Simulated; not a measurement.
Values are calculated unless marked as measured or tabulated.
Species: Ra31+. Configuration: [Kr] 4d10 4f11. Level of theory: Dirac Kohn-Sham, PBEsol, spin-unpolarised, spherical densities, finite nucleus; open shells are shared between the two j in proportion to 2j + 1; Fermi nuclear charge, rms radius 5.7211 fm (a radial shooting solver on a logarithmic mesh with Libxc functionals).

Spin-orbit splittings of the eigenvalues, e(l+1/2) - e(l-1/2), with zeta = 2 splitting/(2l+1) and mean radii in bohr:

| shell | occ. | splitting (eV) | zeta (eV) | <r> j=l-1/2 | <r> j=l+1/2 |
|---|---|---|---|---|---|
| 2p | 6 | 3076 | 2051 | 0.04920 | 0.05888 |
| 3p | 6 | 703.3 | 468.8 | 0.1477 | 0.1651 |
| 3d | 10 | 146.2 | 58.50 | 0.1427 | 0.1479 |
| 4p | 6 | 189.0 | 126.0 | 0.3355 | 0.3677 |
| 4d | 10 | 36.43 | 14.57 | 0.3624 | 0.3717 |
| 4f | 11 | 9.775 | 2.793 | 0.3535 | 0.3578 |
| 5p | 0 | 63.17 | 42.11 | 0.6505 | 0.6959 |

Cost: the run behind this took 0.13 s on one thread (processor not recorded).
